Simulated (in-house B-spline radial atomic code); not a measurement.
Orbital energies and mean radii along the 95-electron series, configuration [Rn] 5f9. The effective charge is n√(-2ε), a non-relativistic measure. Computed with an all-electron radial atomic-structure program (B-spline basis): non-relativistic Hartree-Fock, average of the configuration, point nuclei.

For ions that NIST doesn't list, the configuration is carried over from the isoelectronic series.

This level leaves out relativity, spin-orbit splitting included, which matters for heavy ions.

```json
{"ion": "Bh12+", "Z": "107", "energy of 5s (Eh)": "-25.029", "mean radius of 5s (bohr)": "0.58766", "energy of 6s (Eh)": "-9.5151", "mean radius of 6s (bohr)": "1.1559", "energy of 4d (Eh)": "-59.009", "mean radius of 4d (bohr)": "0.28838", "energy of 5p (Eh)": "-22.141", "mean radius of 5p (bohr)": "0.60272", "effective charge of 5s": "35.376"}
{"ion": "Hs13+", "Z": "108", "energy of 5s (Eh)": "-26.602", "mean radius of 5s (bohr)": "0.57853", "energy of 6s (Eh)": "-10.44", "mean radius of 6s (bohr)": "1.1263", "energy of 4d (Eh)": "-61.751", "mean radius of 4d (bohr)": "0.28456", "energy of 5p (Eh)": "-23.65", "mean radius of 5p (bohr)": "0.59273", "effective charge of 5s": "36.47"}
{"ion": "Mt14+", "Z": "109", "energy of 5s (Eh)": "-28.221", "mean radius of 5s (bohr)": "0.56966", "energy of 6s (Eh)": "-11.397", "mean radius of 6s (bohr)": "1.0984", "energy of 4d (Eh)": "-64.562", "mean radius of 4d (bohr)": "0.28085", "energy of 5p (Eh)": "-25.206", "mean radius of 5p (bohr)": "0.58304", "effective charge of 5s": "37.564"}
{"ion": "Ds15+", "Z": "110", "energy of 5s (Eh)": "-29.887", "mean radius of 5s (bohr)": "0.56105", "energy of 6s (Eh)": "-12.386", "mean radius of 6s (bohr)": "1.0721", "energy of 4d (Eh)": "-67.444", "mean radius of 4d (bohr)": "0.27723", "energy of 5p (Eh)": "-26.808", "mean radius of 5p (bohr)": "0.57366", "effective charge of 5s": "38.657"}
{"ion": "Rg16+", "Z": "111", "energy of 5s (Eh)": "?", "mean radius of 5s (bohr)": "?", "energy of 6s (Eh)": "?", "mean radius of 6s (bohr)": "?", "energy of 4d (Eh)": "?", "mean radius of 4d (bohr)": "?", "energy of 5p (Eh)": "?", "mean radius of 5p (bohr)": "?", "effective charge of 5s": "?"}
{"ion": "Cn17+", "Z": "112", "energy of 5s (Eh)": "?", "mean radius of 5s (bohr)": "?", "energy of 6s (Eh)": "?", "mean radius of 6s (bohr)": "?", "energy of 4d (Eh)": "?", "mean radius of 4d (bohr)": "?", "energy of 5p (Eh)": "?", "mean radius of 5p (bohr)": "?", "effective charge of 5s": "?"}
{"ion": "Fl19+", "Z": "114", "energy of 5s (Eh)": "?", "mean radius of 5s (bohr)": "?", "energy of 6s (Eh)": "?", "mean radius of 6s (bohr)": "?", "energy of 4d (Eh)": "?", "mean radius of 4d (bohr)": "?", "energy of 5p (Eh)": "?", "mean radius of 5p (bohr)": "?", "effective charge of 5s": "?"}
{"ion": "Mc20+", "Z": "115", "energy of 5s (Eh)": "-38.891", "mean radius of 5s (bohr)": "0.5215", "energy of 6s (Eh)": "-17.795", "mean radius of 6s (bohr)": "0.95976", "energy of 4d (Eh)": "-82.878", "mean radius of 4d (bohr)": "0.26039", "energy of 5p (Eh)": "-35.489", "mean radius of 5p (bohr)": "0.53086", "effective charge of 5s": "44.097"}
{"ion": "Lv21+", "Z": "116", "energy of 5s (Eh)": "-40.825", "mean radius of 5s (bohr)": "0.51423", "energy of 6s (Eh)": "-18.968", "mean radius of 6s (bohr)": "0.94043", "energy of 4d (Eh)": "-86.167", "mean radius of 4d (bohr)": "0.25726", "energy of 5p (Eh)": "-37.358", "mean radius of 5p (bohr)": "0.52305", "effective charge of 5s": "45.18"}
{"ion": "Ts22+", "Z": "117", "energy of 5s (Eh)": "-42.802", "mean radius of 5s (bohr)": "0.50716", "energy of 6s (Eh)": "-20.172", "mean radius of 6s (bohr)": "0.92196", "energy of 4d (Eh)": "-89.523", "mean radius of 4d (bohr)": "0.2542", "energy of 5p (Eh)": "-39.269", "mean radius of 5p (bohr)": "0.51546", "effective charge of 5s": "46.261"}
{"ion": "Og23+", "Z": "118", "energy of 5s (Eh)": "-44.822", "mean radius of 5s (bohr)": "0.50028", "energy of 6s (Eh)": "-21.406", "mean radius of 6s (bohr)": "0.90429", "energy of 4d (Eh)": "-92.946", "mean radius of 4d (bohr)": "0.25121", "energy of 5p (Eh)": "-41.224", "mean radius of 5p (bohr)": "0.50809", "effective charge of 5s": "47.34"}
```

**Question.** Fill in the row of Rg16+.

**Answer.** energy of 5s (Eh): -31.598; mean radius of 5s (bohr): 0.55269; energy of 6s (Eh): -13.406; mean radius of 6s (bohr): 1.0472; energy of 4d (Eh): -70.394; mean radius of 4d (bohr): 0.27369; energy of 5p (Eh): -28.455; mean radius of 5p (bohr): 0.56457; effective charge of 5s: 39.748.

**Question.** Fill in the row of Cn17+.

**Answer.** energy of 5s (Eh): -33.355; mean radius of 5s (bohr): 0.54456; energy of 6s (Eh): -14.457; mean radius of 6s (bohr): 1.0237; energy of 4d (Eh): -73.413; mean radius of 4d (bohr): 0.27024; energy of 5p (Eh): -30.147; mean radius of 5p (bohr): 0.55575; effective charge of 5s: 40.838.

**Question.** Fill in the row of Fl19+.

**Answer.** energy of 5s (Eh): -37.002; mean radius of 5s (bohr): 0.52897; energy of 6s (Eh): -16.652; mean radius of 6s (bohr): 0.98003; energy of 4d (Eh): -79.655; mean radius of 4d (bohr): 0.2636; energy of 5p (Eh): -33.665; mean radius of 5p (bohr): 0.53891; effective charge of 5s: 43.013.

**Question.** How does the screening of 5s change?

**Answer.** Z less the effective charge goes from 71.62 at Z = 107 to 70.66 at Z = 118.

Timing: 11 timed runs behind this needed 0.09 to 0.22 s of wall time each (median 0.14 s), on one thread (processor not recorded).
